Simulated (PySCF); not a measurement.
**Ra⁸⁶⁺ (radium, charge +86): Hartree-Fock from Schrödinger to Dirac-Coulomb-Breit**

Occupied: 1s1/2. Hartree-Fock calculated with PySCF 2.14 in an uncontracted even-tempered set (18 s from 28 bohr⁻², ratio 2.3; 16 p from 33 bohr⁻², ratio 2.3), Gaussian nucleus throughout. NR is non-relativistic, sf-X2C the spin-free one-electron X2C Hamiltonian, X2C adds the bare one-electron spin-orbit term, X2C-SNSO screens it by Boettger's factors, DC is four-component Dirac-Coulomb, and the Gaunt and Breit terms are added at first order (total energies over the DC spinors, levels after relaxing the spinors in that mean field). QED terms are absent. Levels marked empty are virtual spinors of this ion.

| Hamiltonian | E (hartree) | E − E(DC) (hartree) | CPU seconds |
| --- | --- | --- | --- |
| NR | -7688.2151 | 1003.5722 | 0.48 |
| sf-X2C | -8686.2059 | 5.5814 | 0.29 |
| X2C | -8686.2059 | 5.5814 | 0.29 |
| X2C-SNSO | -8686.2059 | 5.5814 | 0.29 |
| DC | -8691.7873 | 0.0000 | 4.7 |
| DC+Gaunt | -8681.3779 | 10.4094 | 7.5 |
| DC+Breit | -8681.3779 | 10.4094 | 70 |

| level (eV) | NR | sf-X2C | X2C | X2C-SNSO | DC | DC+Gaunt | DC+Breit |
| --- | --- | --- | --- | --- | --- | --- | --- |
| 1s1/2 | -103858.3 | -117207.9 | -117207.9 | -117207.9 | -117358.8 | -117077.3 | -117077.3 |
| 2s1/2 (empty) | -25393.1 | -29529.2 | -29529.2 | -29529.2 | -29548.3 | -29515.1 | -29519.2 |
| 2p1/2 (empty) | -25228.3 | -26766.8 | -29323.8 | -29286.3 | -29281.8 | -29212.7 | -29221.6 |
| 2p3/2 (empty) | -25228.3 | -26766.8 | -25852.4 | -25861.9 | -25872.5 | -25841.7 | -25850.7 |
| 3s1/2 (empty) | -11244.5 | -12670.6 | -12670.6 | -12670.6 | -12676.1 | -12666.9 | -12668.1 |

```tsv
interval (eV)	X2C	X2C-SNSO	DC	DC+Gaunt	DC+Breit
2p3/2 − 2p1/2	3471	3424	3409	3371	3371
```

Weight of the small component: 1s1/2 0.116, 2s1/2 0.0290, 2p1/2 0.0289, 2p3/2 0.0254, 3s1/2 0.0124.

Koopmans' value for the highest occupied level at DC+Breit: 117077.3 eV, against an ionisation energy of 116853.5 ± 0.5 eV (theoretical estimate listed by NIST; NIST Atomic Spectra Database, ionization energies); the former lacks relaxation, correlation, QED and recoil.

The whole ladder took 85 s of wall time on 1 thread of Neoverse-V1 (shared host), launched as `OMP_NUM_THREADS=1 python relrun2.py TASK.json OUT` (a driver that calls PySCF for each Hamiltonian).

Dirac-Coulomb iterations, started from the X2C spinors:

```
with_ssss True, with_gaunt False, with_breit False
light speed = 137.03599967994
init E= -8529.55631531018
cycle= 1 E= -8691.78688192568  delta_E= -162  |g|= 4.35  |ddm|= 0.0814
cycle= 2 E= -8691.78728418944  delta_E= -0.000402  |g|= 0.00714  |ddm|= 0.000239
cycle= 3 E= -8691.78728419221  delta_E= -2.77e-09  |g|= 1.22e-05  |ddm|= 1.11e-06
```
